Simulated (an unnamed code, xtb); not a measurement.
## Relaxing a trial structure of CH3Cl2Si+

The starting geometry of this gas-phase singlet has its atoms placed at random.

```yaml
atoms:
  - { symbol: C, position_ang: [0.0683, -0.3215, -1.0911] }
  - { symbol: Cl, position_ang: [-0.7174, 0.6378, -2.1138] }
  - { symbol: Cl, position_ang: [0.6553, 1.3991, 1.3895] }
  - { symbol: Si, position_ang: [-1.7191, -0.0611, 0.6825] }
  - { symbol: H, position_ang: [1.3341, 0.0517, 1.2217] }
  - { symbol: H, position_ang: [1.1860, -0.3786, -1.3842] }
  - { symbol: H, position_ang: [-0.8575, -1.3837, -0.5751] }
```

One run relaxed it with r2SCAN-D4/def2-SVP. What is a likely outcome?

It ends as a structure with Cl2 bridging C1 and Si4, Cl3 bridging H5 and Si4, given below by its coordinates. Distances that change by over a tenth: C1–Cl2 (1.61 → 1.86 Å), Cl3–Si4 (2.88 → 2.55 Å), Cl3–H5 (1.52 → 1.30 Å). Contacts that close: C1–Si4 (2.53 → 1.91 Å), C1–H7 (1.50 → 1.10 Å), Cl2–Si4 (3.05 → 2.32 Å).

The energy falls by 5.89 eV over 36 steps:

```csv
step,E − E(last) (eV)
1,5.891
5,0.874
9,0.154
13,0.117
17,0.110
20,0.108
24,0.086
28,0.031
32,0.001
36,0.000
```

Final geometry (Å):

```yaml
atoms:
  - { symbol: C, position_ang: [-0.3001, -0.7632, -1.1249] }
  - { symbol: Cl, position_ang: [-1.0052, 0.9163, -1.5233] }
  - { symbol: Cl, position_ang: [1.3261, 0.7748, 1.1206] }
  - { symbol: Si, position_ang: [-0.9822, -0.1417, 0.5431] }
  - { symbol: H, position_ang: [1.0349, 1.4421, 2.1997] }
  - { symbol: H, position_ang: [0.7622, -0.7741, -1.4059] }
  - { symbol: H, position_ang: [-0.8861, -1.5105, -1.6798] }
```

From the same start GFN2-xTB reaches the same bonding as this run.

From so rough a start the end depends on the optimiser's path, so another program may land elsewhere. The end wasn't checked by frequencies. Run with the unnamed code, 66 s on 2 threads of Intel(R) Xeon(R) Platinum 8488C (Sapphire Rapids), with other jobs on the host.
